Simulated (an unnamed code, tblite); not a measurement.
Removing and adding an electron: LaCp2(fmdMe) (C₁₃H₁₇LaN₂). The state is a singlet with charge 0. Geometry: r2SCAN-D4/def2-SVP. The unnamed code, gas phase; energy differences of separate SCF runs; the oxidised species was run as a doublet alone; the reduced species was run as a doublet alone.

```xyz
33

La   -0.3212   -0.2281    0.2359
C     1.7228   -1.6092    1.6705
C     1.0394   -2.6263    0.9543
C    -0.2612   -2.7613    1.5131
C    -0.3788   -1.8292    2.5793
C     0.8472   -1.1169    2.6751
H     2.7458   -1.2735    1.4896
H     1.4521   -3.2195    0.1350
H    -1.0220   -3.4832    1.2073
H    -1.2476   -1.7072    3.2299
H     1.0879   -0.3483    3.4136
C    -2.3525    1.0676   -1.2926
C    -2.4592    1.6408    0.0011
C    -2.9426    0.6398    0.8882
C    -3.1402   -0.5514    0.1392
C    -2.7728   -0.2873   -1.2077
H    -2.0194    1.5813   -2.1965
H    -2.2334    2.6771    0.2621
H    -3.1668    0.7731    1.9492
H    -3.5339   -1.4935    0.5267
H    -2.8374   -0.9915   -2.0409
N     1.3086    1.6652   -0.0914
C     1.8926    2.8866    0.3986
C     1.7053    1.1844   -1.2619
N     1.1922    0.0664   -1.7574
C     1.6621   -0.4165   -3.0298
H     1.1298    3.6750    0.5360
H     2.6611    3.2871   -0.2918
H     2.3767    2.7377    1.3811
H     2.4875    1.7328   -1.8429
H     2.1243   -1.4168   -2.9392
H     2.4189    0.2578   -3.4775
H     0.8348   -0.5130   -3.7563
```

In the def2 sets La takes a core potential; there is no spin–orbit coupling. The xTB rows come from tblite. B3LYP takes the VWN-RPA correlation. Single mean-field runs in def2-TZVP are fitted with def2-universal-jkfit.

```csv
level,−HOMO (eV),vertical IE (eV),−LUMO (eV),vertical EA (eV),HOMO–LUMO gap (eV),IE − EA (eV),remarks
GFN1-xTB,10.06,12.14,9.84,7.20,0.22,4.94,–
GFN2-xTB,9.56,11.62,8.65,6.29,0.91,5.33,–
PBE-D4/def2-TZVP,4.75,–,1.86,0.05,2.89,–,HOMO above zero (-1 doublet)
B3LYP-D4/def2-TZVP,5.65,7.34,1.30,-0.03,4.36,7.38,HOMO above zero (-1 doublet)
PBE0-D4/def2-TZVP,5.83,7.31,1.05,-0.09,4.79,7.40,HOMO above zero (-1 doublet)
```

Relaxing the oxidised species (r2SCAN-D4/def2-SVP) changes its energy by -0.30 eV at PBE0-D4/def2-TZVP, so the adiabatic ionisation energy to this nearest minimum is 7.01 eV.  Run but left out: PBE-D4/def2-TZVP (charge +1 doublet: an occupied level 0.07 eV above an empty one).   A HOMO above zero means that the electron is unbound at that level or that self-interaction error raises the level; the energy of removing that electron tells which. Raw xTB energy differences between charge states are shifted by several eV; the methods need an empirical correction for them. Sets without diffuse functions give affinities that are too small. A negative affinity means that the extra electron isn't bound; its size then hangs on the basis.

Wall time of the runs with 33 atoms in the input: PBE-D4/def2-TZVP single point in the unnamed code (2 runs), 4.3 to 6.5 s each on one NVIDIA H100 GPU, with 2 threads; B3LYP-D4/def2-TZVP single point in the unnamed code (3 runs), 6 to 10 s each on one NVIDIA H100 GPU, with 2 threads; PBE0-D4/def2-TZVP single point in the unnamed code (4 runs), 3.4 to 9.6 s each on one NVIDIA H100 GPU, with 2 threads. They ran on 2 threads of AMD EPYC 7R13, plus one NVIDIA H100 GPU. The hosts and some GPUs were shared, and the unnamed code was a development build.
